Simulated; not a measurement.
Values are calculated unless marked as measured or tabulated.
Fm65+, 35 electrons, occupied as [Ar] 3d10 4s2 4p5.

Code: a radial shooting solver on a logarithmic mesh with Libxc functionals. Model: Dirac Kohn-Sham, PBE, spin-unpolarised, spherical densities, finite nucleus; open shells fill j = l - 1/2 first; Fermi nuclear charge, rms radius 5.89 fm (estimated from 0.836 A^(1/3) + 0.57 fm).

Energy parts (hartree):
part                       energy
total                 -31219.5350
kinetic                41168.6640
electron-nucleus      -77069.8263
Hartree                 5076.2716
exchange-correlation    -394.6443

Orbitals (lengths in bohr, moments of r in powers of bohr):
orbital  occ.  eigenvalue (hartree)       <r^4>  small-component weight
1s1/2       2             -5373.581   1.242e-07                1.55e-01
2s1/2       2             -1156.970  0.00001598                3.73e-02
2p1/2       2             -1125.819   8.841e-06                3.76e-02
2p3/2       4             -910.4548  0.00001946                3.06e-02
3s1/2       2             -403.5978   0.0005335                1.33e-02
3p1/2       2             -389.5603   0.0004405                1.33e-02
3p3/2       4             -337.0115   0.0007579                1.13e-02
3d3/2       4             -315.7418   0.0004583                1.11e-02
3d5/2       6             -305.4836   0.0005312                1.07e-02
4s1/2       2             -194.8347    0.007499                6.07e-03
4p1/2       2             -188.5147    0.007104                5.99e-03
4p3/2       3             -170.3735     0.01057                5.35e-03

The highest occupied level is 4p3/2 at -4636.1 eV. For comparison, the ionisation energy in NIST's Atomic Spectra Database is 4670 eV (theoretical). In exact Kohn-Sham theory the highest level is minus the ionisation energy, but local and semilocal functionals leave it too shallow, through self-interaction and a potential that decays too fast; potentials with the right tail come closer. The density falls to 0.001 e/bohr^3 at r = 0.71 bohr. Summed over all electrons, <r^2> = 0.9025 bohr^2, which gives a Langevin (diamagnetic) susceptibility term of -0.715 x 10^-6 cm^3/mol.

Beside tabulated values, note that spin-unpolarised runs miss the spin-polarisation part of the exchange energy of open shells.

The calculation behind this took 0.08 s of wall time on one thread (processor not recorded).
